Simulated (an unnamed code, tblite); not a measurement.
Removing and adding an electron: CH30Ge19, a nanocrystal cut from the lattice of germanium (1 of the caps CH3). Total charge 0; singlet. Geometry: r2SCAN-D4/def2-SVP. The unnamed code, gas phase; energy differences of separate SCF runs; the oxidised species was run as a doublet alone; the reduced species was run as a doublet alone.

Cartesian coordinates in Å:
```
Ge -2.5022 -2.3367 -2.3015
Ge -3.6589 1.2823 -1.4114
Ge 0.4158 -4.1019 -0.1536
Ge -0.7241 -0.3927 0.6655
Ge 2.1023 -2.1851 2.7971
Ge 2.8482 -1.0002 -0.9786
Ge 0.9048 1.5522 3.7141
Ge -0.0350 0.7479 -3.0838
Ge 1.6820 2.6898 -0.0701
Ge -1.9198 3.2639 1.6369
Ge -0.8319 -4.0990 -2.2373
Ge -1.6992 -0.1590 -1.5580
Ge -3.2338 3.4480 -0.3975
Ge 1.9176 -0.6988 -3.2067
Ge 1.1887 -1.9021 0.5553
Ge 0.0148 1.7924 1.4581
Ge 2.6653 -0.1078 3.9230
Ge 3.5969 1.2002 -0.2585
Ge 0.7771 2.9102 -2.3181
C -2.0740 -1.1252 1.9064
H -3.0894 -2.2221 -3.7238
H -3.6601 -2.7405 -1.3624
H -4.7049 0.5452 -0.5465
H -4.2784 1.4713 -2.8118
H -0.5099 -4.6416 0.9588
H 1.6119 -5.0707 -0.2597
H -2.9429 -0.4513 1.9627
H -2.4135 -2.1129 1.5574
H -1.6437 -1.2340 2.9141
H 1.0284 -2.9093 3.6386
H 3.3387 -3.1069 2.7473
H 4.0557 -1.9640 -1.0456
H -0.2674 1.1250 4.6246
H 1.4069 2.9172 4.2295
H -0.6614 0.8960 -4.4899
H 2.1477 4.0731 0.4407
H -2.8299 2.6876 2.7438
H -1.4722 4.6659 2.1006
H -1.5403 -5.4626 -2.3971
H 0.1379 -3.9405 -3.4223
H -4.5856 4.1147 -0.0589
H -2.5088 4.3588 -1.4049
H 1.5730 -2.0517 -3.8594
H 2.9817 -0.0091 -4.0892
H 3.9793 0.4544 3.3509
H 2.8998 -0.4010 5.4215
H 4.3791 1.1206 1.0670
H 4.5509 1.7673 -1.3332
H -0.3317 3.9790 -2.3740
H 1.9145 3.3639 -3.2601
```

The xTB rows come from tblite. B3LYP takes the VWN-RPA correlation. Single mean-field runs in def2-TZVP are fitted with def2-universal-jkfit. HOMO above LUMO, or a gap near zero within one spin, warns that the state may not be the lowest or that an electron is smeared out.

```
             level  −HOMO (eV)  vertical IE (eV)  −LUMO (eV)  vertical EA (eV)  HOMO–LUMO gap (eV)  IE − EA (eV)                                                                   remarks
          GFN1-xTB       11.67             12.86        8.64              7.31                3.03          5.56                                                                         –
          GFN2-xTB        9.87             11.26        5.98              4.58                3.90          6.68                                                                         –
  PBE-D4/def2-TZVP        5.92                 –        1.83              0.56                4.09             –  HOMO above zero (-1 doublet), gap within one spin near zero (-1 doublet)
B3LYP-D4/def2-TZVP        6.64              7.81        1.29              0.37                5.34          7.44                                              HOMO above zero (-1 doublet)
 PBE0-D4/def2-TZVP        6.80              7.83        1.12              0.29                5.68          7.54                                              HOMO above zero (-1 doublet)
```

Run but left out: PBE-D4/def2-TZVP (charge +1 doublet: an occupied level 0.03 eV above an empty one).   A HOMO above zero means that the electron is unbound at that level or that self-interaction error raises the level; the energy of removing that electron tells which. Raw xTB energy differences between charge states are shifted by several eV; the methods need an empirical correction for them. Sets without diffuse functions give affinities that are too small.

Wall times with 50 atoms in the input: PBE-D4/def2-TZVP single point in the unnamed code (2 runs), 9.5 to 24 s each on one NVIDIA H100 GPU, with 11 threads; B3LYP-D4/def2-TZVP single point in the unnamed code (3 runs), 12 to 69 s each on one NVIDIA H100 GPU, with 11 threads; PBE0-D4/def2-TZVP single point in the unnamed code (3 runs), 20 s to 1.8 min each on one NVIDIA H100 GPU, with 11 threads. They ran on 11 threads of AMD EPYC 7R13, plus one NVIDIA H100 GPU. Each time covers all that its run computed. The hosts were shared with other jobs. The unnamed code was a development build.
